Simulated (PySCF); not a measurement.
**Spin states and ions at one geometry of ThS2**

PySCF 2.14.0, RKS BP86, Th Stuttgart RSC 1997 with ECP60, S def2-SVP; non-relativistic Hamiltonian with scalar-relativistic core potentials where named; density fitting; no spin-orbit coupling; singlets restricted, open shells unrestricted. The geometry is relaxed for charge 0, singlet, vacuum:

```xyz
3

Th    0.7719   -0.0046    0.0000
S    -0.6015    0.0036    1.9892
S    -0.6015    0.0036   -1.9892
```

Energies count from the relaxed state; an electron taken off or put on is at rest in vacuum. Charges and spins are Mulliken's.

Q: Order these states by energy, lowest first.
A. charge 0, singlet, vacuum
B. charge +1, doublet, vacuum
C. charge -1, doublet, vacuum
D. charge 0, triplet, vacuum

A: C (-1.80 eV), A (0.00 eV), D (1.60 eV), B (8.07 eV).

Q: How do charge and spin on the first atom follow?

A: 
```csv
state,spin squared,charge on Th1 (e),spin on Th1 (e),dipole about the centre of mass (D)
"charge 0, singlet, vacuum",0.00,0.35,0.00,7.49
"charge 0, triplet, vacuum",2.00,0.20,1.11,4.11
"charge +1, doublet, vacuum",0.75,0.89,0.04,4.83
"charge -1, doublet, vacuum",0.75,-0.40,1.07,5.48
```

With an electron taken off (doublet) the charges change, summed by element, by Th +0.53 e, S +0.47 e. The vertical ionisation energy is 8.07 eV, against −ε(HOMO) = 5.27 eV of the relaxed state. The level lies 2.8 eV too high, as is usual for semilocal functionals and global hybrids, which keep a self-interaction error.

With an electron put on (doublet) the charges change, summed by element, by Th -0.76 e, S -0.24 e. The vertical electron affinity is 1.80 eV, against −ε(LUMO) = 3.60 eV of the relaxed state. The basis has no diffuse functions, which an added electron needs. The added electron's level lies above zero.

Open shells may have lower solutions than those found.

Run times: 6 timed runs behind this (inputs of 3 atoms) needed 4.3 to 48 s of wall time each (median 12 s), on 2 threads of Arm Neoverse V2. The hosts were shared with other jobs.
